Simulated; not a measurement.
Fractional charge and spin in the 7s shell of uranium: the spin-up occupation runs from 0 to 1 and the spin-down occupation from 0 to 1; the fullest corner is U, [Rn] 5f(up 1.5, down 1.5) 6d(up 0.5, down 0.5) 7s(up 1, down 1). Method: scalar-relativistic Kohn-Sham, BLYP, spin-polarised, spherical densities, finite nucleus; Fermi nuclear charge, rms radius of each element as measured or else 0.836 A^(1/3) + 0.57 fm; computed with a radial shooting solver on a logarithmic mesh with Libxc functionals. Energy (eV) minus the two flat planes that join the four corners (they meet along the diagonal where the two added fractions sum to one electron); zero is where a piecewise linear energy would lie.

down \ up       0    0.25     0.5    0.75       1
0           0.000  -0.522  -0.693  -0.517   0.000
0.25       -0.522  -0.663  -0.458   0.084  -0.467
0.5        -0.693  -0.458   0.113  -0.413  -0.617
0.75       -0.517   0.084  -0.413  -0.591  -0.458
1           0.000  -0.467  -0.617  -0.458   0.000

Corners above the fullest one (they belong to U+ and the next ion): (up 1, down 0) 6.502 eV, (up 0, down 1) 6.502 eV, (up 0, down 0) 18.709 eV. With half an added electron in each spin the energy lies 0.113 eV from the planes, and with half an added electron in spin up alone -0.693 eV. The planes are only a guide here: the flat-plane condition holds for ground states with one frontier orbital, while this shell lies below other occupied shells, so the corners above the fullest one are inner-hole states and not the ground states of those ions.

Cost: 15 timed runs behind this took 0.34 to 3 s of wall time each (median 0.36 s), on one thread (processor not recorded).
